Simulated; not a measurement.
Input (wB97X-V/def2-TZVP):

Input:
```yaml
crystal:
  periodic: [false, false, false]
  atoms:
    - {symbol: Ge, position_ang: [-0.00117794, -0.00066181, 0.04572453]}
    - {symbol: H, position_ang: [-0.00593603, -1.32670919, -0.75158690]}
    - {symbol: H, position_ang: [0.04363002, 1.34788725, -0.71159804]}
basis:
  gaussian:
    orbitals: def2-TZVP
hamiltonian:
  xc: {name: wB97X-V}
magnetization: {spin_polarized: true, initial_magnetization: 2}
relax: {f_tol: 0.003, max_steps: 100}
```

Output:

```
WARN dft: RAYON_NUM_THREADS=1 ignored (pool sized by the plan → 1); use --threads N
Functional definition: wB97X-V
integrals: 0.02 GiB planned
442 factors; integrals over basis functions are off by at most 2.2e-4 eV
integrals: 0.05 GiB planned
130 factors; integrals over basis functions are off by at most 6.0e-6 eV
mean field: 0.28 GiB planned
mean field evaluation 1: about -56542.3979 eV, gradient 9.3e0 eV
mean field evaluation 2: about -56542.5931 eV, gradient 8.2e0 eV
mean field evaluation 4: about -56542.6965 eV, gradient 2.6e-1 eV
mean field evaluation 8: about -56542.7018 eV, gradient 6.3e-3 eV
mean field evaluation 16: about -56542.7018 eV, gradient 8.0e-5 eV
mean field -56542.70176416 eV, -2077.9059638130 hartree, gradient 8.0e-5 eV, S^2 2.002089; 0 other end points of the search recorded, 0 dependent functions left out
the calculation of the forces begins
reference -56542.70176430 eV, -2077.9059638182 hartree; 18, 16 occupied and 42, 44 virtual orbitals, 442 factors
relax step   1: F+E_penalty+E_count = -56542.70176416 eV  Δ(F+E_penalty+E_count) = +0.000e0 eV  max|allowed force component| = 1.533e-1 eV/Å  Δτ_max = 0.0000 Å  (27 SCF iters, accepted)
these checks for a lower state are left out or cut short: starts, cluster_reference, orbital_swaps, neighbouring_geometries, increment
integrals: 0.02 GiB planned
442 factors; integrals over basis functions are off by at most 2.3e-4 eV
integrals: 0.05 GiB planned
130 factors; integrals over basis functions are off by at most 6.0e-6 eV
mean field: 0.28 GiB planned
mean field -56542.70337095 eV, -2077.9060228616 hartree, gradient 1.2e-5 eV, S^2 2.002060; 0 other end points of the search recorded, 0 dependent functions left out
the calculation of the forces begins
reference -56542.70337110 eV, -2077.9060228669 hartree; 18, 16 occupied and 42, 44 virtual orbitals, 442 factors
relax step   2: F+E_penalty+E_count = -56542.70337095 eV  Δ(F+E_penalty+E_count) = -1.607e-3 eV  max|allowed force component| = 3.601e-2 eV/Å  Δτ_max = 0.0089 Å  (28 SCF iters, accepted)
these checks for a lower state are left out or cut short: starts, cluster_reference, orbital_swaps, neighbouring_geometries, increment
integrals: 0.02 GiB planned
442 factors; integrals over basis functions are off by at most 2.3e-4 eV
integrals: 0.05 GiB planned
130 factors; integrals over basis functions are off by at most 6.0e-6 eV
mean field: 0.28 GiB planned
mean field -56542.70342852 eV, -2077.9060249771 hartree, gradient 7.5e-5 eV, S^2 2.002055; 0 other end points of the search recorded, 0 dependent functions left out
the calculation of the forces begins
reference -56542.70342867 eV, -2077.9060249826 hartree; 18, 16 occupied and 42, 44 virtual orbitals, 442 factors
relax step   3: F+E_penalty+E_count = -56542.70342852 eV  Δ(F+E_penalty+E_count) = -5.757e-5 eV  max|allowed force component| = 3.830e-3 eV/Å  Δτ_max = 0.0026 Å  (24 SCF iters, accepted)
these checks for a lower state are left out or cut short: starts, cluster_reference, orbital_swaps, neighbouring_geometries, increment
integrals: 0.02 GiB planned
442 factors; integrals over basis functions are off by at most 2.3e-4 eV
integrals: 0.05 GiB planned
130 factors; integrals over basis functions are off by at most 6.0e-6 eV
mean field: 0.28 GiB planned
mean field evaluation 32: about -56542.7034 eV, gradient 1.2e-5 eV
mean field -56542.70342986 eV, -2077.9060250265 hartree, gradient 1.2e-5 eV, S^2 2.002055; 0 other end points of the search recorded, 0 dependent functions left out
the calculation of the forces begins
reference -56542.70343001 eV, -2077.9060250320 hartree; 18, 16 occupied and 42, 44 virtual orbitals, 442 factors
relax step   4: F+E_penalty+E_count = -56542.70342986 eV  Δ(F+E_penalty+E_count) = -1.345e-6 eV  max|allowed force component| = 8.333e-5 eV/Å  Δτ_max = 0.0004 Å  (22 SCF iters, accepted)
integrals: 0.02 GiB planned
442 factors; integrals over basis functions are off by at most 2.3e-4 eV
integrals: 0.05 GiB planned
130 factors; integrals over basis functions are off by at most 6.0e-6 eV
mean field: 0.28 GiB planned
mean field -56542.70342986 eV, -2077.9060250265 hartree, gradient 1.2e-5 eV, S^2 2.002055; 1 other end points of the search recorded, 0 dependent functions left out
the calculation of the forces begins
reference -56542.70343001 eV, -2077.9060250320 hartree; 18, 16 occupied and 42, 44 virtual orbitals, 442 factors
Total energy: -56542.70343001 eV, -2077.9060250320 hartree
Atom 0 at    -0.001090    -0.000612     0.042307 Å, force    -0.000001    -0.000000     0.000022 eV/Å
Atom 1 at    -0.005816    -1.317883    -0.749746 Å, force    -0.000001    -0.000083    -0.000012 eV/Å
Atom 2 at     0.043422     1.339012    -0.710021 Å, force     0.000002     0.000083    -0.000010 eV/Å
Dipole moment:    -0.000017    -0.000009     0.000646 e Å
```
